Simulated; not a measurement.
Reaction (redistribution): `[CH3][Al]1[CH2][SiH2]1` + `BN[SiH2]Cl` → `[Cl][Al]1[CH2][SiH2]1` + `BN[SiH2]C`

Program: an electronic-structure code. Geometries: PBE0-D4/def2-TZVP. ΔE: electronic, gas phase. CBS: MP2 limit from def2 TZ/QZ plus the TZ coupled-cluster correction, frozen cores. This one scheme is used for every species. Functionals use def2-TZVPP. B3LYP here is the variant with VWN-RPA as its local correlation; programs differ in this. HSE06 is defined as in plane-wave codes. Each species was taken in one conformer, which may not be the lowest.

```csv
level,ΔE (kJ/mol),difference from CCSD(T)/CBS
LDA (SPW92),-51.6,4.1
PBE-D4,-52.6,3.1
revPBE-D4,-52.8,2.9
BLYP-D4,-54.6,1.1
r2SCAN-D4,-55.5,0.2
B97M-V,-57.4,-1.7
PBE0-D4,-53.7,2.0
B3LYP-D4,-55.4,0.3
r2SCANh-D4,-55.5,0.2
r2SCAN0-D4,-55.6,0.1
HSE06-D4,-53.6,2.1
BHLYP-D4,-56.8,-1.1
CAM-B3LYP-D4,-55.5,0.2
ωB97X-V,-54.4,1.3
ωB97M-V,-53.3,2.4
B2PLYP,-56.0,-0.3
PBE-QIDH,-55.2,0.5
PBE,-52.5,3.2
revPBE,-52.7,3.0
PBE0,-53.6,2.1
r2SCANh,-55.5,0.2
r2SCAN0,-55.5,0.2
HSE06,-53.5,2.2
BHLYP,-56.9,-1.2
CAM-B3LYP,-55.4,0.3
LC-ωPBE,-53.4,2.3
RPA@PBE/def2-TZVPP,-57.4,-1.7
HF/def2-SVP,-65.0,-9.3
MP2/def2-SVP,-65.4,-9.7
CCSD/def2-SVP,-66.1,-10.4
CCSD(T)/def2-SVP,-66.4,-10.7
HF/def2-TZVPP,-59.4,-3.7
MP2/def2-TZVPP,-56.0,-0.3
SCS-MP2/def2-TZVPP,-56.8,-1.1
CCSD/def2-TZVPP,-57.6,-1.9
CCSD(T)/def2-TZVPP,-57.3,-1.6
HF/def2-QZVPP,-58.8,-3.1
SCS-MP2/def2-QZVPP,-55.8,-0.1
HF/CBS(def2),-58.7,-3.0
MP2/CBS(def2),-54.4,1.3
CCSD(T)/CBS,-55.7,0
```

Largest T1 diagnostic among the species: 0.012.

Leaving LDA and LC-ωPBE aside and taking each functional with its dispersion term where it has one, the values spread over 4.8 kJ/mol, from B97M-V to PBE-D4. At CCSD(T), def2-SVP lies −10.7 kJ/mol from the extrapolated value and def2-TZVPP −1.6 kJ/mol.

CCSD(T)/CBS has its own doubt, a few kJ/mol and more with outer-core shells, so smaller differences from it don't rank the levels.

Wall-clock times of runs on species here (8 to 12 atoms): HSE06-D4/def2-TZVPP single point, 2 s; PBE0-D4/def2-TZVPP single point (4 runs), 1.8 to 5 s each; wB97X-V/def2-TZVPP single point (4 runs), 4.4 to 14 s each; PBE0-D4/def2-TZVP vibrational analysis (4 runs), 60 s to 3.8 min each. They ran on 2 threads of Arm Neoverse V1 (where recorded). Some hosts were shared, so the times are rough. The program was a development build.
